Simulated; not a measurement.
The numbers below are computed, except where a source is named.
Question: The mean radii <r> (bohr) of the occupied orbitals of an atom or ion are listed with their occupations. Level of theory: Dirac Kohn-Sham, relativistic LDA (MacDonald-Vosko exchange, VWN5 correlation), spin-unpolarised, spherical densities, finite nucleus; Fermi nuclear charge, rms radius of each element as measured or else 0.836 A^(1/3) + 0.57 fm (a radial shooting solver on a logarithmic mesh with Libxc functionals).

orbital  occ.      <r>
1s1/2       2  0.01395
2s1/2       2  0.05777
2p1/2       2  0.04683
2p3/2       4  0.05686
3s1/2       2   0.1502
3p1/2       2   0.1410
3p3/2       4   0.1591
3d3/2       4   0.1371
3d5/2       6   0.1425
4s1/2       2   0.3259
4p1/2       2   0.3240
4p3/2       4   0.3596
4d3/2       4   0.3557
4d5/2       6   0.3663
4f5/2       6   0.3537
4f7/2       8   0.3588
5s1/2       2   0.6561
5p1/2       2   0.6751
5p3/2       4   0.7351
5d3/2       2   0.7824

Name the element and its charge. Open shells, if any, fill j = l - 1/2 first.

Answer: Z = 91, protactinium, charge +21: Pa21+ in [Xe] 4f14 5d2. The 1s radius gives Z: for a bare nucleus <r> = (2 gamma + 1)/(2Z) with gamma = sqrt(1 - (Z/c)^2), 0.01371 bohr for Z = 91, and screening makes it slightly larger (0.01395 here). The occupations add up to 70, and the charge is Z minus that.

Cost: the run behind this took 0.14 s of wall time on one thread (processor not recorded).
